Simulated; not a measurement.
Reaction (substitution at a C–N bond): `CNB[SiH2]C` + `[OH][AlH][Cl]` → `C[O][AlH][Cl]` + `C[SiH2]BN`

Gas-phase electronic energies from the program, PBE0-D4/def2-TZVP geometries. CCSD(T)/CBS is the MP2 limit (def2-TZVPP, def2-QZVPP) plus CCSD(T) − MP2 in def2-TZVPP, frozen cores. This one scheme is used for every species. Functionals use def2-TZVPP. B3LYP here is the variant with VWN-RPA as its local correlation; programs differ in this. HSE06 is defined as in plane-wave codes. One conformer a species, not always the lowest.

`CNB[SiH2]C`:

Cartesian coordinates in Å:
```
C -2.440 -1.040 -0.028
N -1.129 -0.429 -0.031
B 0.065 -1.011 0.364
Si 1.785 0.035 0.272
C 1.536 1.788 -0.375
H -2.353 -2.059 0.347
H -3.134 -0.491 0.616
H -2.866 -1.076 -1.035
H -1.132 0.523 -0.366
H 0.017 -2.146 0.755
H 2.422 0.109 1.622
H 2.771 -0.665 -0.609
H 0.857 2.352 0.270
H 2.482 2.333 -0.416
H 1.117 1.778 -1.385
```

`[OH][AlH][Cl]`:

```xyz
5

O     0.059    0.030    1.286
Al   -0.040    0.316   -0.370
Cl    0.011   -1.295   -1.709
H     0.140   -0.838    1.679
H    -0.170    1.786   -0.887
```

`C[O][AlH][Cl]`:

Cartesian coordinates in Å:
```
C 0.650 0.493 -1.002
O -0.480 -0.133 -0.463
Al -0.974 -0.652 1.048
Cl 0.306 -0.376 2.685
H 0.364 1.444 -1.462
H 1.416 0.694 -0.244
H 1.091 -0.140 -1.778
H -2.373 -1.331 1.216
```

`C[SiH2]BN`:

Cartesian coordinates in Å:
```
C 1.125 -1.166 -1.208
Si 0.850 0.022 0.225
B -1.091 0.154 0.758
N -1.739 1.379 0.801
H 0.584 -0.835 -2.097
H 2.184 -1.240 -1.462
H 0.767 -2.166 -0.950
H 1.384 1.371 -0.150
H 1.665 -0.440 1.391
H -1.738 -0.816 1.047
H -2.704 1.487 1.067
H -1.287 2.251 0.577
```

Problem. Is it downhill or uphill in electronic energy at CCSD(T)/CBS, and by how much? (Estimate.)

Solution. Computed: Uphill: ΔE = +32.6 kJ/mol.

Problem. What do these levels give: PBE-D4, BLYP-D4, CAM-B3LYP-D4, B2PLYP, PBE, B3LYP, r2SCANh, HSE06, HF/def2-TZVPP, HF/def2-QZVPP, SCS-MP2/def2-QZVPP, HF/CBS(def2)? (Best estimate.)

Solution. Computed: PBE-D4 29.8, BLYP-D4 25.4, CAM-B3LYP-D4 25.2, B2PLYP 27.0, PBE 28.6, B3LYP 23.6, r2SCANh 28.1, HSE06 28.6, HF/def2-TZVPP 17.7, HF/def2-QZVPP 17.6, SCS-MP2/def2-QZVPP 31.2, HF/CBS(def2) 17.6 kJ/mol.

Largest T1 diagnostic among the species: 0.013.

Leaving LDA and LC-ωPBE aside and taking each functional with its dispersion term where it has one, the values, not all of them listed here, spread over 7.6 kJ/mol, from BHLYP-D4 to revPBE-D4. LDA lies +4.9 kJ/mol from PBE without D4. In def2-TZVPP, CCSD(T) changes the Hartree–Fock value by +13.2 kJ/mol (the triples alone add +1.6 kJ/mol) and MP2 changes it by +16.5 kJ/mol.

Wall-clock times of runs on species here (5 to 15 atoms): BLYP-D4/def2-TZVPP single point (4 runs), 0.55 to 3.3 s each; PBE-D4/def2-TZVPP single point (4 runs), 0.75 to 3.8 s each; CAM-B3LYP-D4/def2-TZVPP single point (4 runs), 1 to 4.8 s each; B3LYP-D4/def2-TZVPP single point (4 runs), 1.1 to 7 s each; PBE0-D4/def2-TZVP vibrational analysis (4 runs), 18 s to 3.2 min each; CCSD(T)/def2-TZVPP single point (4 runs), 5.5 s to 10 min each. They ran on 2 to 4 threads of Arm Neoverse V2 or Intel Xeon Platinum 8581C (where recorded). Some hosts were shared, and the program was a development build.
